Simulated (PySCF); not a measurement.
Here is a job for PySCF.
```python
from pyscf import gto, scf, dft

mol = gto.Mole()
mol.atom = '''
    C    -0.000000   -0.000000   -0.596862
    C     0.000000    0.000000    0.596862
    H     0.000000    0.000000    1.646575
    H    -0.000000   -0.000000   -1.646575
'''
mol.basis = '6-31g**'
mol.charge = 0
mol.spin = 0
mol.verbose = 4
mol.build()

mf = dft.RKS(mol)
mf.xc = 'wb97m_v'
mf.kernel()
mf.analyze()
```

### Question
Estimate the nuclear repulsion energy that WB97M-V/6-31G** run with PySCF returns for this input.

### Answer
24.9994 Eh

### Question
What number of basis functions does WB97M-V/6-31G** give?

### Answer
38

### Question
Estimate the HOMO-LUMO gap that WB97M-V/6-31G** returns for this input.

### Answer
14.42 eV

### Question
Roughly what does it cost on one core?

### Answer
about 30 core-seconds (a rough figure).
